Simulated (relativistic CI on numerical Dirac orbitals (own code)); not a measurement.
## Level scheme of U42+

These numbers are calculated, not measured: Dirac-Coulomb-Breit CI, KLI orbitals optimised for each configuration, model QED, unscaled Slater integrals (own radial code, finite nucleus).

CI space (outside the closed core [Ar] 3d10): 4s2 4p6 4d10 4f4, 4s2 4p6 4d10 4f3 5s, 4s2 4p5 4d10 4f5, 4s2 4p6 4d10 4f2 5s2, 4s 4p6 4d10 4f5, 4s2 4p6 4d10 4f2 5s 5p, 4s2 4p6 4d10 4f3 5d, 4s2 4p6 4d10 4f2 5p2, 4s2 4p6 4d9 4f3 5s2, 4s2 4p6 4d10 4f3 6s. Levels of other configurations are missing.

| No. | Configuration | Term | J | E (eV) | % | jj configuration (%) |
| --- | --- | --- | --- | --- | --- | --- |
| 41 | 4s2 4p6 4d10 4f4 | 3M | 10 | 37.0202 | 56 | 4f5/2^2 4f7/2^2 (92) |
| 42 | 4s2 4p6 4d10 4f4 | 3H | 4 | 37.1862 | 32 | 4f5/2^2 4f7/2^2 (60) |
| 43 | 4s2 4p6 4d10 4f4 | 3H | 4 | 38.3363 | 39 | 4f5/2^2 4f7/2^2 (94) |
| 44 | 4s2 4p6 4d10 4f4 | 3K | 6 | 38.6343 | 40 | 4f5/2^2 4f7/2^2 (82) |
| 45 | 4s2 4p6 4d10 4f4 | 3H | 5 | 39.7462 | 57 | 4f5/2^2 4f7/2^2 (93) |
| 46 | 4s2 4p6 4d10 4f4 | 3K | 7 | 39.7789 | 56 | 4f5/2 4f7/2^3 (89) |
| 47 | 4s2 4p6 4d10 4f4 | 3I | 5 | 40.0740 | 45 | 4f5/2^2 4f7/2^2 (49) |
| 48 | 4s2 4p6 4d10 4f4 | 3G | 4 | 40.2782 | 54 | 4f5/2^2 4f7/2^2 (80) |
| 49 | 4s2 4p6 4d10 4f4 | 3G | 3 | 40.2951 | 38 | 4f5/2^2 4f7/2^2 (81) |
| 50 | 4s2 4p6 4d10 4f4 | 5I | 8 | 41.1007 | 38 | 4f5/2 4f7/2^3 (74) |
| 51 | 4s2 4p6 4d10 4f4 | 3F | 2 | 41.4259 | 37 | 4f5/2^2 4f7/2^2 (79) |
| 52 | 4s2 4p6 4d10 4f4 | 5D | 3 | 41.7594 | 31 | 4f5/2^2 4f7/2^2 (72) |
| 53 | 4s2 4p6 4d10 4f4 | 1L | 8 | 42.5005 | 53 | 4f5/2^2 4f7/2^2 (88) |
| 54 | 4s2 4p6 4d10 4f4 | 5D | 0 | 42.7884 | 52 | 4f5/2^2 4f7/2^2 (88) |
| 55 | 4s2 4p6 4d10 4f4 | 3K | 7 | 43.3832 | 62 | 4f5/2^2 4f7/2^2 (95) |
| 56 | 4s2 4p6 4d10 4f4 | 3F | 3 | 45.0654 | 48 | 4f5/2^2 4f7/2^2 (53) |
| 57 | 4s2 4p6 4d10 4f4 | 3H | 6 | 45.2093 | 39 | 4f5/2^2 4f7/2^2 (60) |
| 58 | 4s2 4p6 4d10 4f4 | 3H | 5 | 45.2564 | 47 | 4f5/2^2 4f7/2^2 (65) |
| 59 | 4s2 4p6 4d10 4f4 | 3G | 4 | 45.3189 | 48 | 4f5/2 4f7/2^3 (60) |
| 60 | 4s2 4p6 4d10 4f4 | 3L | 9 | 45.5658 | 70 | 4f5/2 4f7/2^3 (100) |
| 61 | 4s2 4p6 4d10 4f4 | 3D | 1 | 45.6612 | 52 | 4f5/2 4f7/2^3 (92) |
| 62 | 4s2 4p6 4d10 4f4 | 3P | 2 | 45.7141 | 39 | 4f5/2 4f7/2^3 (86) |
| 63 | 4s2 4p6 4d10 4f4 | 3G | 4 | 46.2248 | 31 | 4f5/2^2 4f7/2^2 (57) |
| 64 | 4s2 4p6 4d10 4f4 | 3I | 5 | 46.7394 | 31 | 4f5/2 4f7/2^3 (83) |
| 65 | 4s2 4p6 4d10 4f4 | 3F | 3 | 47.0685 | 43 | 4f5/2 4f7/2^3 (68) |
| 66 | 4s2 4p6 4d10 4f4 | 3H | 6 | 47.0843 | 42 | 4f5/2 4f7/2^3 (59) |
| 67 | 4s2 4p6 4d10 4f4 | 3P | 2 | 47.8017 | 29 | 4f5/2^2 4f7/2^2 (66) |
| 68 | 4s2 4p6 4d10 4f4 | 3P | 1 | 48.4635 | 52 | 4f5/2^2 4f7/2^2 (76) |
| 69 | 4s2 4p6 4d10 4f4 | 3I | 7 | 49.1635 | 46 | 4f5/2 4f7/2^3 (96) |
| 70 | 4s2 4p6 4d10 4f4 | 3F | 4 | 49.8872 | 26 | 4f5/2 4f7/2^3 (58) |

Energies count from the lowest computed level. Filled j subshells are mostly left out of the jj labels.

The mean weight of the leading LS term, summed over parents, in these 30 levels is 44 %, and that of the leading jj configuration (from the same eigenvectors) 76 %, so the LS labels are nominal.

At this charge energies of transitions that change n are usually good to better than 1 %, and those within a shell (Δn = 0) to a few per cent.

LS names give the leading component of a level, which can be under half, so a name can repeat, a term be missing and a line seem to break the LS rules.

Run time: the run behind this took 1.3 s on one thread (processor not recorded).
